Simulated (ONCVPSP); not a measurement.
## Scattering properties, ONCV potential for einsteinium (Es)

einsteinium (Es), optimised norm-conserving Vanderbilt (ONCV), made with ONCVPSP 4.0.1 (revPBE, scalar-relativistic). Core [Xe] 4f14 5d10, reference 5f11 6s2 6p6 7s2. Waves: 6s+7s: rc 2.00 bohr, ncon 5, nbas 10, qcut 4.7 1/bohr, 2 projectors; 6p: rc 2.30 bohr, ncon 4, nbas 8, qcut 6.3 1/bohr, 1 projector; d scattering state at 0.3 Ha: rc 1.75 bohr, ncon 3, nbas 7, qcut 5.8 1/bohr, 2 projectors, debl 2.4 Ha; 5f: rc 1.05 bohr, ncon 4, nbas 7, qcut 9.7 1/bohr, 1 projector. Local part: polynomial inside 1.05 bohr (lpopt 5, dvloc0 0 Ha). Core correction: Teter function, fcfact 5, rcfact 1.8.

In the d channel the program set the typed energies aside and used 0.050, 2.450 Ha.

The phase is arctan(r·R′/R) of the radial function R(r), unwrapped; energies in Ha, scanned from -4 to 5 Ha. A pole is an energy at which the radial function vanishes at the test radius. The pseudo phase is shifted by a multiple of π to meet the all-electron one at the reference energy, and phase errors are pseudo minus all-electron; the curves can meet again beyond the range given. Levels narrower than the energy grid can be missing from the lists of poles.

```csv
channel,radius (bohr),reference energy (Ha),"poles, all-electron","poles, pseudo",unbroken range about the reference energy with phases within 0.05 rad,phase error 1 Ha above the reference energy (rad)
s,2.03,-0.14,-1.81,"-1.81, 4.76",the whole range,-0.002
p,2.33,-0.90,"-0.51, 4.55","-0.51, 3.79",below 0.8,-0.007
d,1.78,0.05,3.48,"3.30, 3.65",below 3.4,-0.001
f,1.06,-0.17,3.85,3.97,the whole range,+0.001
```

Note: ghosts flagged at negative energy: s at -222.7 eV, p at -127.4 eV; GHOST(+) flagged for d at 92.0 eV. A true bound ghost makes a file unfit for plane-wave use.

Phases in the s channel:

```csv
E (Ha),all-electron,pseudo
-3.98,1.274,1.274
-3.74,1.245,1.245
-3.50,1.205,1.205
-3.26,1.144,1.144
-3.02,1.036,1.036
-2.78,0.792,0.792
-2.54,0.014,0.014
-2.30,-1.057,-1.057
-2.06,-1.419,-1.419
-1.82,-1.565,-1.565
-1.58,-1.648,-1.648
-1.34,-1.707,-1.707
-1.10,-1.757,-1.757
-0.86,-1.805,-1.805
-0.62,-1.857,-1.857
-0.38,-1.916,-1.916
-0.14,-1.991,-1.991
0.10,-2.092,-2.092
0.34,-2.241,-2.241
0.58,-2.474,-2.475
0.82,-2.844,-2.845
1.06,-3.330,-3.333
1.30,-3.762,-3.766
1.54,-4.047,-4.051
1.78,-4.224,-4.227
2.02,-4.338,-4.342
2.26,-4.418,-4.421
2.50,-4.476,-4.480
2.74,-4.520,-4.524
2.98,-4.555,-4.560
3.22,-4.584,-4.589
3.46,-4.608,-4.614
3.70,-4.629,-4.636
3.94,-4.647,-4.655
4.18,-4.663,-4.673
4.42,-4.678,-4.690
4.66,-4.692,-4.706
4.90,-4.706,-4.722
```

Run time: the ONCVPSP run behind this took 6.9 s (wall time) on one thread (processor not recorded).
